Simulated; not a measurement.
The numbers below are computed, except where a source is named.
Problem. These are the eigenvalues of the occupied orbitals of an atom or ion with whole-number occupations (eV). Code: a radial shooting solver on a logarithmic mesh with Libxc functionals. Model: Dirac Kohn-Sham, LB94 model potential, spin-unpolarised, spherical densities, finite nucleus; Fermi nuclear charge, rms radius of each element as measured or else 0.836 A^(1/3) + 0.57 fm.

orbital  eigenvalue
1s1/2     -151123.1
2s1/2     -30393.79
2p1/2     -29529.50
2p3/2     -22994.53
3s1/2     -8788.851
3p1/2     -8377.419
3p3/2     -6827.637
3d3/2     -6175.216
3d5/2     -5881.409
4s1/2     -3189.136
4p1/2     -2994.929
4p3/2     -2563.700
4d3/2     -2255.068
4d5/2     -2178.240
4f5/2     -1774.604
4f7/2     -1752.309
5s1/2     -1536.610
5p1/2     -1449.960
5p3/2     -1306.838

Which element is it, and in what charge state? The configuration may be excited. Open shells, if any, fill j = l - 1/2 first.

Solution. Z = 102, nobelium, charge +36: No36+ in [Kr] 4d10 4f14 5s2 5p4. The list shows which subshells hold electrons but not how many an open one holds; the 1s level, -5553.7 hartree, gives Z - s = 105.4 by -(Z - s)^2/2, which with screening and relativity narrows Z to a few neighbours, and the depths of the outer levels then fix element, charge and occupations together.

Timing: the calculation behind this took 0.15 s of wall time on one thread (processor not recorded).
